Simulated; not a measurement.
C2H3FSSi, SMILES `FC1=CS[SiH2]1`. The species carries charge 0 and has multiplicity 1.

```tsv
atom	x (Å)	y (Å)	z (Å)
F1	1.651	-0.228	-1.425
C2	0.566	-0.114	-0.662
C3	-0.698	-0.250	-1.068
S4	-1.786	-0.004	0.335
Si5	0.213	0.243	1.126
H6	-1.088	-0.472	-2.056
H7	0.522	1.602	1.628
H8	0.620	-0.777	2.122
```

Question: What are the harmonic wavenumbers in cm⁻¹ at PBE0-D4/def2-TZVP (finite differences of forces, unscaled)? (Best estimate.)

Answer: the program gave: 212, 288, 331, 436, 496, 566, 642, 643, 740, 818, 875, 952, 1162, 1262, 1647, 2244, 2254, 3201.

Question: Is this a minimum?

Answer: Yes, all 18 modes are real.

Question: Give the ideal-gas thermochemistry at 298.15 K and 1 bar (rigid rotor, harmonic oscillator; point group Cs, symmetry number 1).

Answer: Zero-point energy 112.3 kJ/mol; H(298) − E = 129.1 kJ/mol; entropy 314.3 J/(mol·K), of which translation 167.0, rotation 112.3, vibration 35.0; G(298) − E = 35.4 kJ/mol.

Wall times of runs on this molecule (8 atoms): PBE0-D4/def2-TZVP relaxation, 40 s; PBE0-D4/def2-TZVP vibrational analysis, 3.3 min. They ran on 2 threads of Arm Neoverse V1. The hosts were shared, and the program was a development build.
